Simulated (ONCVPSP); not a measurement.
**Logarithmic derivatives: Tm, ONCV**

Tm (Z = 69), optimised norm-conserving Vanderbilt (ONCV), made with ONCVPSP 4.0.1 (LDA (Perdew-Wang 92), scalar-relativistic). Core [Kr] 4d10, reference 4f13 5s2 5p6 5d1 6s1. Waves: 5s+6s: rc 1.80 bohr, ncon 3, nbas 8, qcut 7.8 1/bohr, 3 projectors, debl 2.9 Ha; 5p: rc 1.55 bohr, ncon 3, nbas 7, qcut 6.4 1/bohr, 3 projectors, debl 2.7 Ha; 5d: rc 4.00 bohr, ncon 4, nbas 9, qcut 3.3 1/bohr, 1 projector; 4f: rc 1.30 bohr, ncon 4, nbas 9, qcut 13 1/bohr, local. Local part: the f channel. Core correction: none.

The phase is arctan(r·R′/R) of the radial function R(r), unwrapped; energies in Ha, scanned from -3 to 5 Ha. A pole is an energy at which the radial function vanishes at the test radius. The pseudo phase is shifted by a multiple of π to meet the all-electron one at the reference energy, and phase errors are pseudo minus all-electron; the curves can meet again beyond the range given. Levels narrower than the energy grid can be missing from the lists of poles.

**Question.** For each channel, where are the poles, and over which energies does the pseudopotential scatter like the atom?

**Answer.**

| channel | radius (bohr) | reference energy (Ha) | poles, all-electron | poles, pseudo | unbroken range about the reference energy with phases within 0.05 rad | phase error 1 Ha above the reference energy (rad) |
| --- | --- | --- | --- | --- | --- | --- |
| s | 1.83 | -0.15 | -1.39 | -1.39 | the whole range | +0.000 |
| p | 1.57 | -0.98 | 1.11 | 1.11 | the whole range | +0.000 |
| d | 4.07 | -0.03 | 0.10, 1.24, 3.21 | 0.10, 1.51, 3.29 | below 0.2 | +0.089 |
| f | 1.32 | -0.11 | 0.40 | 0.49 | -0.4 to 0.6 | +0.081 |

Note: ghosts flagged at negative energy: s at -336.0 eV, d at -1910.3 eV; GHOST(+) flagged for p at 122.3 eV. A true bound ghost makes a file unfit for plane-wave use.

Phases in the p channel:

| E (Ha) | all-electron | pseudo |
| --- | --- | --- |
| -2.98 | 0.906 | 0.906 |
| -2.54 | 0.666 | 0.666 |
| -2.10 | 0.209 | 0.209 |
| -1.66 | -0.454 | -0.453 |
| -1.22 | -0.944 | -0.944 |
| -0.78 | -1.203 | -1.203 |
| -0.34 | -1.349 | -1.349 |
| 0.10 | -1.441 | -1.441 |
| 0.54 | -1.507 | -1.507 |
| 0.98 | -1.558 | -1.558 |
| 1.42 | -1.601 | -1.601 |
| 1.86 | -1.640 | -1.640 |
| 2.30 | -1.679 | -1.679 |
| 2.74 | -1.720 | -1.720 |
| 3.18 | -1.766 | -1.766 |
| 3.62 | -1.823 | -1.823 |
| 4.06 | -1.900 | -1.900 |
| 4.50 | -2.014 | -2.014 |
| 4.94 | -2.205 | -2.204 |

Time and hardware: the ONCVPSP run behind this needed 3.9 s on one thread (processor not recorded).
